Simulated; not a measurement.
Task: Excited configurations of Pa+: one electron is placed in a higher orbital outside [Rn] 5f2 6d1. The ground configuration is [Rn] 5f2 7s2. All-electron calculation, Dirac Kohn-Sham, LDA (Slater exchange, Perdew-Wang correlation), spin-unpolarised, spherical densities, point nucleus; open shells are shared between the two j in proportion to 2j + 1. Program: a radial shooting solver on a logarithmic mesh with Libxc functionals. Excitation = E - E(ground); binding = E(ion) - E, where the ion is the core of charge +2; n* = 2/sqrt(2 binding) in atomic units, and the quantum defect is n - n*. Eigenvalue and <r> are those of j = l + 1/2.

| outer orbital | excitation (eV) | binding (eV) | n* | quantum defect | eigenvalue (eV) | <r> (bohr) |
|---|---|---|---|---|---|---|
| 6f | 9.780 | 3.576 | 3.901 | 2.099 | -2.502 | 8.510 |
| 7p | 5.140 | 8.215 | 2.574 | 4.426 | -5.875 | 5.118 |
| 7d | 8.723 | 4.632 | 3.428 | 3.572 | -3.439 | 7.853 |
| 7f | 10.952 | 2.404 | 4.758 | 2.242 | -1.814 | 14.70 |

Estimate the row for 7s.

Result: excitation (eV) 1.249; binding (eV) 12.106; n* 2.120; quantum defect 4.880; eigenvalue (eV) -9.384; <r> (bohr) 3.803. The Delta-SCF ionisation energy is 13.356 eV (NIST Atomic Spectra Database: 11.9 eV, semi-empirical). Self-interaction in the functional shifts the binding energies and quantum defects, so they are the method's values and not measured ones. Spin polarisation and multiplet splitting are left out, so open shells lie too high by an amount that depends on their filling. Sharing an open shell by 2j + 1 raises it above the true ground level by a part of the spin-orbit splitting, which enters the differences from NIST.

Beside tabulated values, note that spin-unpolarised runs miss the spin-polarisation part of the exchange energy of open shells.

Run times: 7 timed runs behind this took 0.17 to 0.22 s of wall time each (median 0.2 s), on one thread (processor not recorded).
